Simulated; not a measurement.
Species: Cf I. Configuration: [Rn] 5f10 7s2 (the NIST ground configuration). Method: scalar-relativistic Kohn-Sham, Wu-Cohen GGA, spin-polarised, spherical densities, point nucleus; open shells are filled with parallel spins first (spin-orbit coupling, left out, can overturn this in heavy ions); computed with a radial shooting solver on a logarithmic mesh with Libxc functionals.

Radial electron density D(r) = 4 pi r^2 rho(r):

r (bohr)   D(r) (e/bohr)    spin D(r)
0.0006014          16.82     4.96e-07
0.0007058          20.59     5.97e-07
0.0008282          25.11     7.11e-07
0.0009719          30.49     8.35e-07
0.00115            37.19     9.71e-07
0.001349           44.66   0.00000109
0.001583           53.24   0.00000119
0.001858           62.96   0.00000121
0.00218            73.74   0.00000111
0.002559           85.39     7.88e-07
0.003003           97.59            0
0.003524           109.8  -0.00000123
0.004135           121.5  -0.00000353
0.004892           132.1  -0.00000758
0.00574            139.7   -0.0000138
0.006736           144.1   -0.0000236
0.007905           144.6   -0.0000387
0.009277           141.6   -0.0000613
0.01089            135.8   -0.0000949
0.01278            129.6    -0.000145
0.01499            125.9    -0.000218
0.01759            127.8    -0.000326
0.02081            138.1    -0.000496
0.02442            155.3    -0.000734
0.02866            175.4     -0.00106
0.03363            191.5     -0.00142
0.03947            196.4     -0.00155
0.04632            187.4    -0.000571
0.05436            170.2      0.00378
0.06379            156.9       0.0165
0.07485            158.6       0.0469
0.08855            175.7        0.115
0.1039             190.4        0.232
0.1219             184.9        0.416
0.1431             157.7        0.657
0.1679             129.2        0.905
0.1971             122.0         1.06
0.2313             134.7         1.02
0.2714             141.4        0.719
0.3185             122.9        0.282
0.3767             86.09      -0.0110
0.4421             58.95        0.210
0.5188             49.47         1.06
0.6088             48.16         2.32
0.7145             43.59         3.48
0.8384             34.54         4.06
0.9839             25.56         3.92
1.155              19.09         3.24
1.355              14.32         2.32
1.603              9.939         1.41
1.881              6.314        0.770
2.207              3.648        0.376
2.59               2.052        0.169
3.04               1.248       0.0695
3.567             0.8483       0.0226
4.186             0.5850     0.000223
4.912             0.3605     -0.00817
5.765             0.1843     -0.00777
6.819            0.07424     -0.00453
8.003            0.02511     -0.00207
9.391           0.006500    -0.000697
11.02           0.001233    -0.000165
12.93          0.0001652   -0.0000269

D(r) has 4 maxima, at r = 0.00747, 0.0385, 0.109, 0.263 bohr, and minima at 0.0156, 0.0680, 0.189 bohr, inside which lie 1.82, 10.74, 30.16 electrons.

Time and hardware: the run behind this needed 0.39 s of wall time on one thread (processor not recorded).
